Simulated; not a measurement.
Two structures of C5H13B, singlet, reached by relaxing down either side of one saddle point (PBE0-D4/def2-TZVP). Energies are electronic, without zero-point energy. Basis: def2-TZVPP and def2-QZVPP; cores frozen in the correlated methods. Extrapolation: Hartree–Fock as exp(−7.88 √X), correlation as X^−2.97. First:

```
19
angstrom
B -0.1075 0.2989 0.9187
C 0.4552 1.7303 0.5990
C -1.6590 0.0558 0.9239
C 0.8674 -0.8308 1.4109
C -0.1907 -1.1931 -2.0569
C 0.6866 -0.2361 -2.3138
H 0.1763 2.3910 1.4326
H 1.5404 1.7878 0.4892
H -0.0163 2.1689 -0.2852
H -2.2448 0.8063 0.3883
H -1.9320 -0.9388 0.5607
H -1.9861 0.0815 1.9741
H 1.2350 -0.5445 2.4068
H 1.7635 -0.8996 0.7866
H 0.4205 -1.8233 1.5019
H -1.2230 -1.1205 -2.3817
H 0.0864 -2.0869 -1.5085
H 0.4092 0.6593 -2.8593
H 1.7186 -0.3063 -1.9874
```

Second:

B1  (-0.542, -0.627, 0.538)
C2  (1.057, 1.816, -0.926)
C3  (-2.001, -0.838, 1.076)
C4  (0.666, -0.838, 1.517)
C5  (-0.341, -0.287, -0.983)
C6  (0.954, 0.384, -1.424)
H7  (1.016, 1.859, 0.167)
H8  (1.988, 2.291, -1.242)
H9  (0.229, 2.421, -1.307)
H10  (-2.319, 0.138, 1.471)
H11  (-2.731, -1.107, 0.307)
H12  (-2.075, -1.539, 1.911)
H13  (0.422, -0.594, 2.555)
H14  (1.596, -0.338, 1.239)
H15  (0.878, -1.918, 1.513)
H16  (-1.207, 0.269, -1.366)
H17  (-0.433, -1.276, -1.468)
H18  (1.030, 0.378, -2.517)
H19  (1.812, -0.193, -1.061)
(Å)

(1) Which bonds change from the first to the second?

(2) Give the saddle point's structure and its height above each. (To be estimated.)

No T1 diagnostic of these runs exceeds 0.011.

## Answers

(1) C₃H₉B ([CH3][B]([CH3])[CH3]) + C₂H₄ (C=C) → C₅H₁₃B ([CH3][CH2][CH2][B]([CH3])[CH3]); bonds formed: B1–C5, C2–C6; bonds broken: B1–C2.

(2) The calculation gives: 1.140 eV above the first and 2.068 eV above the second (CCSD(T) at an estimated basis limit (MP2 extrapolated from triple and quadruple zeta, plus CCSD(T) − MP2 in triple zeta)).
```
19
angstrom
B -0.1495 -0.2671 0.1795
C 0.5032 1.4805 0.0907
C -1.6522 0.0529 0.6305
C 0.8500 -0.9943 1.1953
C -0.1363 -0.9999 -1.3099
C 0.5597 0.2335 -1.4734
H 0.4690 1.4755 1.1815
H 1.5034 1.8124 -0.1807
H -0.2376 2.1900 -0.2695
H -2.2286 0.5917 -0.1293
H -2.1841 -0.8828 0.8297
H -1.6863 0.6510 1.5487
H 0.9026 -0.4793 2.1619
H 1.8764 -1.0682 0.8173
H 0.5125 -2.0167 1.3939
H -1.1179 -1.0862 -1.7596
H 0.4560 -1.9066 -1.3153
H 0.1198 1.0178 -2.0757
H 1.6398 0.1956 -1.5156
```

Labels in which every atom is bracketed show which atoms are joined, not bond orders.

For scale, one of the runs: CCSD(T)/def2-TZVPP, 368 basis functions, launched by `dft run in.yaml --threads 4 --pin off --events-out ev --progress --plain --max-ram 63488MiB --backend cuda --devices 0, --max-vram 37GiB`. The run took 7 s on 4 CPU threads of an AMD EPYC 7R13 and a share of one NVIDIA H100 (shared host), with 0.88 GiB of host memory at its peak.
